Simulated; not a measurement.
Correlation energies from several functionals, in hartree. Species: Am+ [Rn] 5f7 7s1; Og [Rn] 5f14 6d10 7s2 7p6; Cd [Kr] 4d10 5s2; Se4+ [Ar] 3d10 4s2; Hs+ [Rn] 5f14 6d5 7s2. Calculated with a radial shooting solver on a logarithmic mesh with Libxc functionals: non-relativistic Kohn-Sham, PBE, spin-polarised, spherical densities, point nucleus. Every spin shell is full or empty, so the densities are truly spherical. Functionals are evaluated on that one density, not self-consistently.

functional	Am+	Og	Cd	Se4+	Hs+
PW92	-9.9795	-12.886	-4.5509	-2.8619	-11.620
VWN5	-10.019	-12.934	-4.5708	-2.8753	-11.665
PZ	-9.9830	-12.908	-4.5491	-2.8592	-11.631
Chachiyo	-9.8689	-12.761	-4.4898	-2.8223	-11.501
PBE	-5.9499	-7.8584	-2.5342	-1.4946	-7.0232
PBEsol	-6.6387	-8.7232	-2.8705	-1.7127	-7.8106
LYP	-5.1313	-6.5808	-2.4248	-1.5123	-5.9406
PW91	-6.3732	-8.3903	-2.7373	-1.6303	-7.5089
AM05	-9.4390	-12.236	-4.2352	-2.6422	-11.022
revTPSS	-5.9907	-7.9072	-2.5696	-1.5194	-7.0665
B95	-7.4330	-9.8547	-3.0775	-1.8313	-8.7971
Tao-Mo	-5.8346	-7.7220	-2.4472	-1.4306	-6.8995

Cost: 5 timed runs behind this took 0.16 to 0.35 s of wall time each (median 0.3 s), on one thread of Arm Neoverse V2. The hosts were shared, so the times are rough.
